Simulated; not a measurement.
Input (CCSD(T)/6-31G*):

Input:
```yaml
crystal:
  periodic: [false, false, false]
  atoms:
    - {symbol: F, position_ang: [-0.31727713, -1.92210696, 0.06729578]}
    - {symbol: As, position_ang: [-0.29154349, 0.02051173, 0.07326886]}
    - {symbol: F, position_ang: [1.44153628, -0.10142020, -0.36227777]}
    - {symbol: F, position_ang: [-0.05526635, 1.94831749, 0.02632949]}
basis:
  gaussian:
    orbitals: 6-31G*
total_charge: -1
magnetization: {spin_polarized: true, initial_magnetization: 1}
correlation: {method: ccsd_t, electrons: outside_noble_gas}
```

End of the output:

```
integrals: 0.10 GiB planned
708 factors; integrals over basis functions are off by at most 6.7e-4 eV
mean field: 0.40 GiB planned
mean field evaluation 1: about -68904.8073 eV, gradient 1.7e1 eV
mean field evaluation 2: about -68904.8412 eV, gradient 1.7e1 eV
mean field evaluation 4: about -68906.2756 eV, gradient 2.1e0 eV
mean field evaluation 8: about -68906.3247 eV, gradient 3.2e-1 eV
mean field evaluation 16: about -68905.9603 eV, gradient 9.7e0 eV
mean field -68906.32760203 eV, -2532.2608329881 hartree, gradient 3.0e-6 eV, S^2 0.773468; 0 other end points of the search recorded, 0 dependent functions left out
17 core orbitals not correlated
reference -68906.32760203 eV, -2532.2608329881 hartree; 14, 13 occupied and 49, 50 virtual orbitals, 708 factors
second order -17.08563497 eV of doubles, -0.00000000 eV of singles
coupled cluster: 0.32 GiB planned
cycle   1  -16.76970440 eV  change    3.2e-1 eV  update   1.2e-1
cycle   2  -17.20267671 eV  change   -4.3e-1 eV  update   4.1e-2
cycle   3  -17.33660344 eV  change   -1.3e-1 eV  update   2.5e-2
cycle   4  -17.33974750 eV  change   -3.1e-3 eV  update   8.0e-3
cycle   5  -17.33371726 eV  change    6.0e-3 eV  update   4.1e-3
cycle   6  -17.33428616 eV  change   -5.7e-4 eV  update   1.5e-3
cycle   7  -17.33490266 eV  change   -6.2e-4 eV  update   5.9e-4
cycle   8  -17.33498875 eV  change   -8.6e-5 eV  update   2.4e-4
cycle   9  -17.33509227 eV  change   -1.0e-4 eV  update   9.2e-5
cycle  10  -17.33512400 eV  change   -3.2e-5 eV  update   3.4e-5
perturbative correction -0.36720446 eV, -0.0134945150 hartree
Total energy: -68924.02993049 eV, -2532.9113815600 hartree
```
